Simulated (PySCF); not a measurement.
Vertical ionisation of several complexes

Computed with PySCF 2.14.0, PBE0, def2-SVP on the ligands and scalar-relativistic core potentials on the metal (def2; Stuttgart 1997 for actinides; CRENBL for Ra), no spin-orbit coupling, vacuum. One electron is taken off at the relaxed geometry; the lower of the one or two spin states computed is given. Charges are Mulliken's.

```json
{"compound": "Ra(CO3)", "state": "singlet", "point group": "C2v", "M–first ligand (Å)": "2.393", "ionisation energy (eV)": "7.43", "−ε(HOMO) (eV)": "5.17", "state after": "doublet", "change of charge on M (e)": "0.37", "spin on M after (e)": "0.01"}
{"compound": "BiF3(H2O)", "state": "singlet", "point group": "Cs", "M–first ligand (Å)": "2.039", "ionisation energy (eV)": "11.57", "−ε(HOMO) (eV)": "9.30", "state after": "doublet", "change of charge on M (e)": "0.27", "spin on M after (e)": "0.12"}
{"compound": "HgI2", "state": "singlet", "point group": "D∞h", "M–first ligand (Å)": "2.608", "ionisation energy (eV)": "9.55", "−ε(HOMO) (eV)": "7.69", "state after": "doublet", "change of charge on M (e)": "0.12", "spin on M after (e)": "-0.04"}
{"compound": "TlOCl", "state": "singlet", "point group": "C∞v", "M–first ligand (Å)": "1.900", "ionisation energy (eV)": "9.56", "−ε(HOMO) (eV)": "7.80", "state after": "doublet", "change of charge on M (e)": "0.41", "spin on M after (e)": "-0.02"}
{"compound": "Pb(ox)", "state": "singlet", "point group": "C2v", "M–first ligand (Å)": "2.145", "ionisation energy (eV)": "9.30", "−ε(HOMO) (eV)": "7.16", "state after": "doublet", "change of charge on M (e)": "0.26", "spin on M after (e)": "-0.01"}
```

**Question.** What follows for compound Bi(OH)3, state singlet, point group C3, M–first ligand (Å) 2.087?

**Answer.** ionisation energy (eV): 9.97, −ε(HOMO) (eV): 7.79, state after: doublet, change of charge on M (e): 0.28, spin on M after (e): -0.02.

One start shape was tried for each compound. Distances are means of the shortest metal–ligand contacts. Open shells may have lower solutions than those found. Ligands: ox oxalate.

Run times: 18 timed runs behind this (inputs of 3 to 7 atoms) took 0.7 s to 2 min of wall time each (median 7.6 s), on 2 threads of various Arm Neoverse and Intel Xeon processors. The hosts were shared with other jobs, which can slow a run.
